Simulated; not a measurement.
Results of a calculation; reference values are marked as such.
Species: Cf II. Configuration: [Rn] 5f9 6d1 7p1 (not the ground configuration).

Level of theory: scalar-relativistic Kohn-Sham, PBEsol, spin-polarised, spherical densities, point nucleus; open shells are filled with parallel spins first (spin-orbit coupling, left out, can overturn this in heavy ions) (a radial shooting solver on a logarithmic mesh with Libxc functionals).

Energy parts (hartree):
total: -32937.5503
kinetic: 40004.2619
electron-nucleus: -84518.5379
Hartree: 12099.0237
exchange-correlation: -522.2980

Orbitals (lengths in bohr, moments of r in powers of bohr; <r^-3> diverges for s and p1/2; r(90%) holds 90 % of the orbital's charge):
1s up: occ. 1; eigenvalue (hartree) -4990.790; <1/r> 139.0; r(90%) 0.0231
1s down: occ. 1; eigenvalue (hartree) -4990.790; <1/r> 139.0; r(90%) 0.0231
2s up: occ. 1; eigenvalue (hartree) -956.8207; <1/r> 32.75; r(90%) 0.0814
2s down: occ. 1; eigenvalue (hartree) -956.8191; <1/r> 32.75; r(90%) 0.0814
2p up: occ. 3; eigenvalue (hartree) -774.5363; <1/r> 26.20; r(90%) 0.0809; <r^-3> 62510
2p down: occ. 3; eigenvalue (hartree) -774.5347; <1/r> 26.20; r(90%) 0.0809; <r^-3> 62510
3s up: occ. 1; eigenvalue (hartree) -246.7287; <1/r> 11.98; r(90%) 0.197
3s down: occ. 1; eigenvalue (hartree) -246.7043; <1/r> 11.98; r(90%) 0.197
3p up: occ. 3; eigenvalue (hartree) -196.9337; <1/r> 10.16; r(90%) 0.210; <r^-3> 15550
3p down: occ. 3; eigenvalue (hartree) -196.9079; <1/r> 10.16; r(90%) 0.210; <r^-3> 15550
3d up: occ. 5; eigenvalue (hartree) -158.2221; <1/r> 9.354; r(90%) 0.198; <r^-3> 1622
3d down: occ. 5; eigenvalue (hartree) -158.2013; <1/r> 9.354; r(90%) 0.198; <r^-3> 1622
4s up: occ. 1; eigenvalue (hartree) -65.46018; <1/r> 5.243; r(90%) 0.413
4s down: occ. 1; eigenvalue (hartree) -65.44334; <1/r> 5.242; r(90%) 0.413
4p up: occ. 3; eigenvalue (hartree) -49.25699; <1/r> 4.519; r(90%) 0.453; <r^-3> 4229
4p down: occ. 3; eigenvalue (hartree) -49.24236; <1/r> 4.519; r(90%) 0.453; <r^-3> 4228
4d up: occ. 5; eigenvalue (hartree) -34.52502; <1/r> 4.079; r(90%) 0.479; <r^-3> 407.1
4d down: occ. 5; eigenvalue (hartree) -34.50869; <1/r> 4.079; r(90%) 0.479; <r^-3> 407.0
4f up: occ. 7; eigenvalue (hartree) -19.43680; <1/r> 3.741; r(90%) 0.485; <r^-3> 93.36
4f down: occ. 7; eigenvalue (hartree) -19.41231; <1/r> 3.741; r(90%) 0.485; <r^-3> 93.36
5s up: occ. 1; eigenvalue (hartree) -15.31828; <1/r> 2.413; r(90%) 0.830
5s down: occ. 1; eigenvalue (hartree) -15.24226; <1/r> 2.418; r(90%) 0.828
5p up: occ. 3; eigenvalue (hartree) -10.16536; <1/r> 2.054; r(90%) 0.947; <r^-3> 1073
5p down: occ. 3; eigenvalue (hartree) -10.06941; <1/r> 2.060; r(90%) 0.945; <r^-3> 1080
5d up: occ. 5; eigenvalue (hartree) -5.17761; <1/r> 1.723; r(90%) 1.12; <r^-3> 86.34
5d down: occ. 5; eigenvalue (hartree) -5.06607; <1/r> 1.728; r(90%) 1.12; <r^-3> 86.96
6s up: occ. 1; eigenvalue (hartree) -2.55361; <1/r> 1.033; r(90%) 1.83
6s down: occ. 1; eigenvalue (hartree) -2.44795; <1/r> 1.026; r(90%) 1.84
6p up: occ. 3; eigenvalue (hartree) -1.32891; <1/r> 0.8024; r(90%) 2.33; <r^-3> 169.8
6p down: occ. 3; eigenvalue (hartree) -1.24390; <1/r> 0.7934; r(90%) 2.35; <r^-3> 164.6
5f up: occ. 7; eigenvalue (hartree) -0.64855; <1/r> 1.175; r(90%) 1.80; <r^-3> 10.26
5f down: occ. 2; eigenvalue (hartree) -0.53622; <1/r> 1.164; r(90%) 1.85; <r^-3> 10.12
6d up: occ. 1; eigenvalue (hartree) -0.35053; <1/r> 0.4776; r(90%) 4.14; <r^-3> 5.666
6d down: occ. 0; eigenvalue (hartree) -0.29056; <1/r> 0.4690; r(90%) 4.19; <r^-3> 5.342
7p up: occ. 1; eigenvalue (hartree) -0.24722; <1/r> 0.2706; r(90%) 6.54; <r^-3> 16.65

The highest occupied level is 7p up at -6.727 eV. The configuration is held as typed, so some empty levels lie below it. Spin moment in Bohr magnetons: 7. The density falls to 0.001 e/bohr^3 at r = 4.91 bohr.

Run on one thread of a shared host, so times are rough (Arm Neoverse V2): 0.43 s of CPU time, 0.43 s wall, 16 iterations on 2686 mesh points.
